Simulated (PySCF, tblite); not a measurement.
Isomers of C6H10F2SSi, one GFN2-xTB conformer each. Single-point energies are computed at PBE0/pcSseg-1 (PySCF, gas phase, no added dispersion term), electronic only.

**Question.** Rank them by PBE0/pcSseg-1 energy, lowest first (kJ/mol).
A. `[F:1][CH:2]([F:3])[C@@H:4]1[CH2:5][C:6](=[S:7])[CH2:8][CH2:9][SiH2:10]1` with F1–C2–C4–C5 86°, C2–C4–C5–C6 -69°, C4–C5–C6–S7 110°, C5–C6–C8–C9 70°, C6–C8–C9–Si10 -55°
B. `[F:1][CH:2]([F:3])[C@H:4]1[CH2:5][CH2:6][C:7](=[S:8])[CH2:9][SiH2:10]1` with F1–C2–C4–C5 69°, C2–C4–C5–C6 179°, C4–C5–C6–C7 -66°, C5–C6–C7–S8 -99°, C6–C7–C9–Si10 -66°

**Answer.** B (0.0), A (18.4).

GFN2-xTB itself gives, in the same order: 0.0, 18.2. Both levels put the same isomer lowest.

**Question.** Which frontier levels, dipoles and rotational constants go with these structures?

**Answer.** 
```json
{"SMILES": "FC(F)[C@H]1CCC(=S)C[SiH2]1", "HOMO (eV, PBE0/pcSseg-1)": "-6.36", "LUMO (eV)": "-2.07", "dipole (D)": "1.42", "A, B, C (MHz)": "1967, 538.3, 465.7"}
{"SMILES": "FC(F)[C@@H]1CC(=S)CC[SiH2]1", "HOMO (eV, PBE0/pcSseg-1)": "-6.46", "LUMO (eV)": "-2.14", "dipole (D)": "3.01", "A, B, C (MHz)": "1303, 854.8, 650.7"}
```

**Question.** What happens when harmonic zero-point energies from GFN2-xTB frequencies are added?

**Answer.** 
```tsv
SMILES	ZPE (kJ/mol)	electronic (kJ/mol)	with ZPE (kJ/mol)
FC(F)[C@H]1CCC(=S)C[SiH2]1	383.2	0.0	0.0
FC(F)[C@@H]1CC(=S)CC[SiH2]1	383.4	18.4	18.6
```

The zero-point energies span 0.2 kJ/mol. The order is unchanged.

Wall time of the runs with 20 atoms in the input: PBE0/pcSseg-1 NMR shielding in PySCF (2 runs), 80 s each. They ran on one thread of Intel Xeon. The hosts were shared with other jobs.
